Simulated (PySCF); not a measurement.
Point-charge models of `CC(C)[C@H](C)NC=O` against its computed dipole.

Coordinates (GFN2-xTB, Å) and charges (e) from the PBE0/pcSseg-1 density (PySCF):

```
atom       x       y       z  Mulliken      IAO  Hirshfeld  ESP-fitted
  C1  -1.195  -1.068   1.125   -0.1931  -0.4189    -0.1244     -0.4863
  C2  -0.916  -0.197  -0.099   -0.3478  -0.0972    -0.0223     +0.2650
  C3  -1.924   0.949  -0.158   -0.2099  -0.4191    -0.1161     -0.5617
  C4   0.529   0.337  -0.057   -0.0795  -0.0090    +0.0295     +0.4895
  C5   0.896   1.149  -1.298   -0.1858  -0.4258    -0.1223     -0.6054
  N6   1.471  -0.759   0.084   -0.4677  -0.3373    -0.0906     -0.6188
  C7   2.226  -0.941   1.179   +0.4085  +0.3032    +0.1311     +0.5019
  O8   2.224  -0.241   2.160   -0.4403  -0.4940    -0.2896     -0.5375
  H9  -0.545  -1.939   1.145   +0.1123  +0.1377    +0.0295     +0.0994
 H10  -1.028  -0.499   2.036   +0.1174  +0.1443    +0.0411     +0.1364
 H11  -2.227  -1.414   1.115   +0.1126  +0.1368    +0.0391     +0.1258
 H12  -1.030  -0.810  -1.002   +0.0989  +0.1153    +0.0288     -0.0094
 H13  -2.936   0.554  -0.106   +0.1158  +0.1418    +0.0423     +0.1561
 H14  -1.776   1.623   0.683   +0.1083  +0.1380    +0.0420     +0.1254
 H15  -1.831   1.513  -1.081   +0.1154  +0.1362    +0.0385     +0.1295
 H16   0.660   0.950   0.841   +0.1338  +0.1589    +0.0412     +0.0338
 H17   1.956   1.391  -1.278   +0.1248  +0.1504    +0.0413     +0.1608
 H18   0.337   2.078  -1.332   +0.1227  +0.1456    +0.0457     +0.1464
 H19   0.686   0.581  -2.203   +0.0983  +0.1312    +0.0368     +0.1294
 H20   1.534  -1.408  -0.685   +0.1897  +0.2655    +0.1357     +0.3042
 H21   2.880  -1.832   1.084   +0.0656  +0.0963    +0.0419     +0.0154
```

Question: What dipole does each set of charges give (1 e·Å = 4.803 D), and what does the density give?

Answer: The full density gives (-1.19, -1.12, -3.49) D, 3.85 D in size; dipole vectors point from the negative to the positive end.

```
    scheme     μx     μy     μz  size (D)  share of the full size (%)  angle to the full dipole (°)
  Mulliken  -1.78   0.17  -2.72      3.26                          85                            24
       IAO  -1.18  -1.26  -3.74      4.12                         107                             2
 Hirshfeld  -0.74  -0.72  -2.56      2.76                          72                             3
ESP-fitted  -1.20  -1.13  -3.49      3.86                         100                             0
```

Question: Which set comes closest?

Answer: Length of the difference vector: ESP-fitted 0.02 D, IAO 0.28 D, Hirshfeld 1.11 D, Mulliken 1.62 D. Closest: ESP-fitted. 

Question: What is left for the Hirshfeld atoms' own dipoles?

Answer: The Hirshfeld atoms' densities add up to the full density, so μ = Σ q r + Σ (atomic dipoles). The atomic dipoles sum to (-1.19, -1.12, -3.49) − (-0.74, -0.72, -2.56) = (-0.45, -0.40, -0.93) D, 1.11 D in size.

Question: With the origin at the mean of the coordinates, (0.000, 0.001, 0.103) Å, which are the largest single terms, by size, of the Mulliken dipole along the direction of the full one?

Answer: O8 +5.24, C7 -2.72, C2 -0.87, H19 +0.81, H16 -0.74 D; all 21 atoms together +2.96 D. The single terms depend on the origin, their sum doesn't.

Question: Give the size of the full dipole in other units.

Answer: 3.85 D = 1.516 au = 0.802 e·Å = 12.85 × 10⁻³⁰ C·m.

The structure is a single GFN2-xTB conformer in the gas phase; no vibrational or solvent corrections.

Conformer computed: `[CH3:1][CH:2]([CH3:3])[C@H:4]([CH3:5])[NH:6][CH:7]=[O:8]`: C1–C2–C4–C5 177°, C2–C4–N6–C7 -113°, C4–N6–C7–O8 0°.

Time and hardware: the PBE0/pcSseg-1 NMR shielding run behind this (21 atoms in its input) took 28 s of wall time on one thread of Intel Xeon 6975P-C, with a peak memory of 0.99 GiB. The host was shared with other jobs.
